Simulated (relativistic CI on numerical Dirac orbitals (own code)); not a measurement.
**Level scheme of Rg44+**

Method of calculation: Dirac-Coulomb-Breit CI, orbitals from a KLI potential per configuration, model QED, unscaled Slater integrals (own radial code, finite nucleus).

Configuration list (outside the closed core [Kr] 4d10): 4f14 5s2 5p5, 4f14 5s2 5p4 5d, 4f14 5s 5p6, 4f14 5s2 5p4 5f, 4f14 5s 5p5 5d, 4f14 5s2 5p4 5g, 4f14 5s 5p5 5f, 4f14 5s2 5p3 5d 5f, 4f14 5s 5p5 5g, 4f14 5s2 5p4 6s, 4f13 5s2 5p6, 4f14 5s 5p4 5d2, 4f14 5p6 5d. Double excitations out of closed p, d and f shells are left out; levels of such configurations are missing from the list, as are those of other unlisted configurations, and high levels can miss mixing partners.

The lowest level is 4f14 5s2 5p5 2P°_3/2, with 100 % of that term; Hund's rules for 4f14 5s2 5p5 give 2P° with J = 3/2, in agreement.

```
No.       Configuration  Term     J  E (10³ cm⁻¹)    %  Landé g  Lifetime (s)      jj configuration (%)
  1        4f14 5s2 5p5   2P°   3/2           0.0  100    1.329                           5p3/2^3 (100)
  2     4f14 5s2 5p4 5d    4D   3/2        1279.5   34    1.186      1.22e-10       5p3/2^2 5d3/2 (100)
  3     4f14 5s2 5p4 5d    4D   5/2        1303.4   36    1.173      6.32e-11        5p3/2^2 5d3/2 (97)
  4     4f14 5s2 5p4 5d    4P   1/2        1305.9   50    1.723      1.13e-11        5p3/2^2 5d3/2 (98)
  5     4f14 5s2 5p4 5d    2F   7/2        1315.3   37    1.108      6.13e-03        5p3/2^2 5d3/2 (99)
  6     4f14 5s2 5p4 5d    2D   3/2        1380.5   66    0.831      1.09e-10        5p3/2^2 5d3/2 (99)
  7     4f14 5s2 5p4 5d    2F   7/2        1613.9   49    1.250      2.73e-06        5p3/2^2 5d5/2 (99)
  8     4f14 5s2 5p4 5d    4F   9/2        1621.7   67    1.257      3.14e-06       5p3/2^2 5d5/2 (100)
  9     4f14 5s2 5p4 5d    2P   1/2        1654.3   59    1.179      2.51e-12        5p3/2^2 5d5/2 (98)
 10     4f14 5s2 5p4 5d    2D   5/2        1715.4   55    1.210      1.55e-10       5p3/2^2 5d5/2 (100)
 11     4f14 5s2 5p4 5d    2P   3/2        1761.9   43    1.209      6.85e-13        5p3/2^2 5d5/2 (98)
 12     4f14 5s2 5p4 5d    2D   5/2        1792.2   61    1.188      4.81e-13        5p3/2^2 5d5/2 (97)
 13        4f14 5s2 5p5   2P°   1/2        1986.5  100    0.658      4.62e-09       5p1/2 5p3/2^4 (100)
 14         4f14 5s 5p6    2S   1/2        2910.5   91    1.997      2.64e-13                   5s (91)
 15     4f14 5s2 5p4 5d    4D   1/2        3232.6   81    0.178      1.07e-11  5p1/2 5p3/2^3 5d3/2 (98)
 16     4f14 5s2 5p4 5d    4F   3/2        3268.1   34    0.929      4.97e-11  5p1/2 5p3/2^3 5d3/2 (98)
 17     4f14 5s2 5p4 5d    4F   5/2        3291.1   50    0.984      5.78e-12  5p1/2 5p3/2^3 5d3/2 (99)
 18     4f14 5s2 5p4 5d    2G   7/2        3299.2   59    1.005      8.67e-09  5p1/2 5p3/2^3 5d3/2 (99)
 19     4f14 5s2 5p4 5f   2F°   5/2        3322.2   41    1.001      7.38e-13        5p3/2^2 5f5/2 (99)
 20     4f14 5s2 5p4 5f   2D°   3/2        3334.0   39    0.864      7.30e-13        5p3/2^2 5f5/2 (97)
 21     4f14 5s2 5p4 5f   4F°   7/2        3345.9   40    1.108      6.80e-13        5p3/2^2 5f5/2 (89)
 22     4f14 5s2 5p4 5f   4D°   1/2        3355.4   66    0.217      7.25e-13        5p3/2^2 5f5/2 (99)
 23     4f14 5s2 5p4 5f   2G°   9/2        3360.8   35    1.077      5.93e-13        5p3/2^2 5f5/2 (99)
 24     4f14 5s2 5p4 5d    2D   5/2        3404.7   45    1.130      1.22e-13  5p1/2 5p3/2^3 5d3/2 (99)
 25     4f14 5s2 5p4 5d    2S   1/2        3407.3   32    1.776      8.84e-14  5p1/2 5p3/2^3 5d3/2 (93)
 26     4f14 5s2 5p4 5d    2P   3/2        3409.5   39    1.221      1.27e-13  5p1/2 5p3/2^3 5d3/2 (98)
 27     4f14 5s2 5p4 5f   2F°   5/2        3421.3   59    0.933      6.62e-13        5p3/2^2 5f5/2 (87)
 28     4f14 5s2 5p4 5f   2G°   9/2        3425.6   50    1.190      8.50e-13        5p3/2^2 5f7/2 (98)
 29     4f14 5s2 5p4 5f   4G°  11/2        3434.2   67    1.209      7.90e-13       5p3/2^2 5f7/2 (100)
 30     4f14 5s2 5p4 5f   2D°   3/2        3463.3   47    1.039      9.63e-13        5p3/2^2 5f7/2 (98)
 31     4f14 5s2 5p4 5f   2F°   7/2        3494.7   58    1.118      9.12e-13        5p3/2^2 5f7/2 (90)
 32     4f14 5s2 5p4 5f   2D°   5/2        3509.3   47    1.060      8.99e-13        5p3/2^2 5f7/2 (87)
 33     4f14 5s2 5p4 5f   2F°   7/2        3525.6   64    1.144      8.51e-13        5p3/2^2 5f7/2 (99)
 34     4f14 5s2 5p4 5d    4D   7/2        3582.0   46    1.306      6.20e-09  5p1/2 5p3/2^3 5d5/2 (99)
 35     4f14 5s2 5p4 5d    2P   3/2        3607.7   50    1.299      4.70e-11  5p1/2 5p3/2^3 5d5/2 (99)
 36     4f14 5s2 5p4 5d    2F   5/2        3621.0   46    1.125      4.43e-09  5p1/2 5p3/2^3 5d5/2 (99)
 37     4f14 5s2 5p4 5d    2G   9/2        3622.8   67    1.179      8.28e-09  5p1/2 5p3/2^3 5d5/2 (99)
 38     4f14 5s2 5p4 5d    2D   5/2        3641.8   51    1.274      1.81e-10  5p1/2 5p3/2^3 5d5/2 (99)
 39     4f14 5s2 5p4 5d    2F   7/2        3668.3   73    1.149      7.92e-09  5p1/2 5p3/2^3 5d5/2 (99)
 40     4f14 5s2 5p4 5d    2D   3/2        3791.1   65    0.884      4.17e-13  5p1/2 5p3/2^3 5d5/2 (96)
 41     4f14 5s2 5p4 5d    2P   1/2        3820.3   65    1.120      3.25e-13  5p1/2 5p3/2^3 5d5/2 (95)
 42     4f14 5s2 5p4 6s    4P   5/2        4139.3   68    1.467      7.49e-13          5p3/2^2 6s (100)
 43     4f14 5s2 5p4 6s    2P   3/2        4162.6   56    1.200      1.21e-13          5p3/2^2 6s (100)
 44      4f14 5s 5p5 5d   4P°   1/2        4185.2   90    2.397      3.31e-13     5s 5p3/2^3 5d3/2 (99)
 45     4f14 5s2 5p4 6s    2S   1/2        4215.8   65    2.001      2.30e-13          5p3/2^2 6s (100)
 46      4f14 5s 5p5 5d   4P°   3/2        4225.4   54    1.444      3.08e-13     5s 5p3/2^3 5d3/2 (97)
 47      4f14 5s 5p5 5d   4D°   5/2        4252.5   43    1.234      2.71e-13     5s 5p3/2^3 5d3/2 (98)
 48      4f14 5s 5p5 5d   4F°   7/2        4257.5   47    1.207      2.90e-13     5s 5p3/2^3 5d3/2 (98)
 49      4f14 5s 5p5 5d   2P°   1/2        4346.9   70    0.471      1.23e-13     5s 5p3/2^3 5d3/2 (98)
 50      4f14 5s 5p5 5d   2F°   5/2        4356.2   62    0.977      1.25e-13     5s 5p3/2^3 5d3/2 (98)
 51      4f14 5s 5p5 5d   2D°   3/2        4358.6   52    0.896      1.24e-13     5s 5p3/2^3 5d3/2 (97)
 52      4f14 5s 5p5 5d   4F°   9/2        4527.1   99    1.327      3.02e-13     5s 5p3/2^3 5d5/2 (99)
 53      4f14 5s 5p5 5d   2D°   5/2        4573.8   49    1.334      2.87e-13     5s 5p3/2^3 5d5/2 (98)
 54  4f14 5s2 5p3 5d 5f    4I   9/2        4586.4   29    0.901                  5p3/2 5d3/2 5f5/2 (98)
 55      4f14 5s 5p5 5d   4D°   7/2        4591.3   60    1.314      3.09e-13     5s 5p3/2^3 5d5/2 (98)
 56  4f14 5s2 5p3 5d 5f    4H   7/2        4600.4   33    0.867                  5p3/2 5d3/2 5f5/2 (98)
 57  4f14 5s2 5p3 5d 5f    4G   5/2        4627.3   51    0.608                  5p3/2 5d3/2 5f5/2 (99)
 58      4f14 5s 5p5 5d   2D°   3/2        4632.0   52    1.052      2.16e-13     5s 5p3/2^3 5d5/2 (98)
 59  4f14 5s2 5p3 5d 5f    2I  11/2        4635.0   23    1.000                  5p3/2 5d3/2 5f5/2 (92)
 60  4f14 5s2 5p3 5d 5f    4F   3/2        4640.7   26    0.916                  5p3/2 5d3/2 5f5/2 (98)
 61  4f14 5s2 5p3 5d 5f    4D   1/2        4641.6   44    0.324                  5p3/2 5d3/2 5f5/2 (99)
 62  4f14 5s2 5p3 5d 5f    2F   5/2        4645.3   22    1.011                  5p3/2 5d3/2 5f5/2 (96)
 63  4f14 5s2 5p3 5d 5f    2G   7/2        4659.5   22    1.035                  5p3/2 5d3/2 5f5/2 (93)
 64      4f14 5s 5p5 5d   2F°   7/2        4673.9   73    1.181      1.32e-13     5s 5p3/2^3 5d5/2 (99)
 65  4f14 5s2 5p3 5d 5f    4G   7/2        4701.0   25    0.958                  5p3/2 5d3/2 5f5/2 (87)
 66  4f14 5s2 5p3 5d 5f    4G   5/2        4701.5   29    0.885                  5p3/2 5d3/2 5f5/2 (96)
 67      4f14 5s 5p5 5d   2D°   5/2        4705.7   58    1.132      1.41e-13     5s 5p3/2^3 5d5/2 (99)
 68  4f14 5s2 5p3 5d 5f    4F   3/2        4711.1   39    0.664                  5p3/2 5d3/2 5f5/2 (92)
 69  4f14 5s2 5p3 5d 5f    2H   9/2        4721.0   19    1.062                  5p3/2 5d3/2 5f5/2 (74)
 70  4f14 5s2 5p3 5d 5f    2D   3/2        4737.2   22    1.019                  5p3/2 5d3/2 5f5/2 (94)
```

Energies count from the lowest computed level; ° marks odd parity; lifetimes are radiative, by E1, M1, E2, M2, E3 decay to levels of this space only; some are left blank where a channel outside the calculation adds to the decay or the decay crosses a small, uncertain gap. Filled j subshells are mostly left out of the jj labels.

The mean weight of the leading LS term, summed over parents, in these 70 levels is 52 %, and that of the leading jj configuration (from the same eigenvectors) 97 %, so jj coupling describes them better and the LS labels are nominal.

At this charge energies of transitions that change n are usually good to better than 1 %, and those within a shell (Δn = 0) to a few per cent.

LS names give the leading component of a level, which can be under half, so a name can repeat, a term be missing and a line seem to break the LS rules.

Run time: the calculation behind this took 1.8 s of wall time on one thread of AMD EPYC 7R43 (Zen 3). The host was shared, so the time is rough.
